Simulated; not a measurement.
Species: Yb V. Configuration: [Kr] 4d10 4f12 5s1 5p6 6s1 (not the ground configuration).

Calculated with a radial shooting solver on a logarithmic mesh with Libxc functionals: Dirac Kohn-Sham, exchange-only B88, spin-unpolarised, spherical densities, finite nucleus; open shells fill j = l - 1/2 first; Fermi nuclear charge, rms radius 5.3108 fm.

Energy parts (eV):
| part | energy |
|---|---|
| total | -382746.58 |
| kinetic | 425215.26 |
| electron-nucleus | -946476.69 |
| Hartree | 146392.81 |
| exchange | -7877.96 |

Orbitals (lengths in bohr, moments of r in powers of bohr):
orbital  occ.  eigenvalue (eV)       <r^4>  small-component weight
1s1/2       2        -61219.08   7.559e-07                6.90e-02
2s1/2       2        -10418.68   0.0001156                1.55e-02
2p1/2       2        -9942.174  0.00007037                1.55e-02
2p3/2       4        -8894.898  0.00009808                1.42e-02
3s1/2       2        -2397.761    0.004346                5.02e-03
3p1/2       2        -2187.119    0.003876                4.97e-03
3p3/2       4        -1964.888    0.004961                4.58e-03
3d3/2       4        -1605.682    0.003444                4.47e-03
3d5/2       6        -1557.133    0.003715                4.36e-03
4s1/2       2        -522.2382      0.1045                1.63e-03
4p1/2       2        -436.8892      0.1161                1.55e-03
4p3/2       4        -386.2724      0.1489                1.40e-03
4d3/2       4        -245.6283      0.2000                1.22e-03
4d5/2       6        -236.3549      0.2165                1.18e-03
4f5/2       6         -64.1645      0.8243                7.84e-04
4f7/2       6         -62.6722      0.8775                7.68e-04
5s1/2       1        -108.6624       3.205                3.65e-04
5p1/2       2         -83.6272       4.789                3.04e-04
5p3/2       4         -76.0134       6.209                2.70e-04
6s1/2       1         -36.2346       79.15                8.79e-05

The highest occupied level is 6s1/2 at -36.235 eV. Summed over all electrons, <r^2> = 34.85 bohr^2, which gives a Langevin (diamagnetic) susceptibility term of -27.6 x 10^-6 cm^3/mol.

The calculation behind this took 0.18 s on one thread (processor not recorded).
